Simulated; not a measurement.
Species: Ac3+. Configuration: [Rn]. Calculated with a radial shooting solver on a logarithmic mesh with Libxc functionals: scalar-relativistic Kohn-Sham, LDA (Slater exchange, Perdew-Wang correlation), spin-unpolarised, spherical densities, point nucleus.

Unscreened Slater integrals over Kohn-Sham orbitals (eV). Empty in this configuration: 5f.

integral,value
"F0(6p,6p)",12.739
"F2(6p,6p)",6.9988
"F0(6p,6s)",13.832
"G1(6p,6s)",8.7064
"F0(6p,5d)",15.480
"F2(6p,5d)",5.2370
"G1(6p,5d)",1.6491
"G3(6p,5d)",1.5484
"F0(6p,5p)",15.846
"F2(6p,5p)",4.4306
"G0(6p,5p)",0.77050
"G2(6p,5p)",1.0596
"F0(6p,5f)",13.434
"F2(6p,5f)",6.5103
"G2(6p,5f)",5.1150
"G4(6p,5f)",3.6519
"F0(6s,6s)",15.429
"F0(6s,5d)",18.125
"G2(6s,5d)",3.3029
"F0(6s,5p)",18.696
"G1(6s,5p)",1.6323
"F0(6s,5f)",14.997
"G3(6s,5f)",5.2940
"F0(5d,5d)",25.481
"F2(5d,5d)",13.504
"F4(5d,5d)",9.1688
"F0(5d,5p)",27.552
"F2(5d,5p)",14.337
"G1(5d,5p)",17.811
"G3(5d,5p)",11.208
"F0(5d,5f)",18.094
"F2(5d,5f)",7.8497
"F4(5d,5f)",4.8433
"G1(5d,5f)",8.7408
"G3(5d,5f)",5.3389
"G5(5d,5f)",3.7841
"F0(5p,5p)",30.365
"F2(5p,5p)",16.391
"F0(5p,5f)",18.767
"F2(5p,5f)",7.1412
"G2(5p,5f)",5.0743
"G4(5p,5f)",3.4360
"F0(5f,5f)",14.705
"F2(5f,5f)",7.1805
"F4(5f,5f)",4.6092
"F6(5f,5f)",3.3516

Time and hardware: the calculation behind this took 0.2 s (wall time) on one thread (processor not recorded).
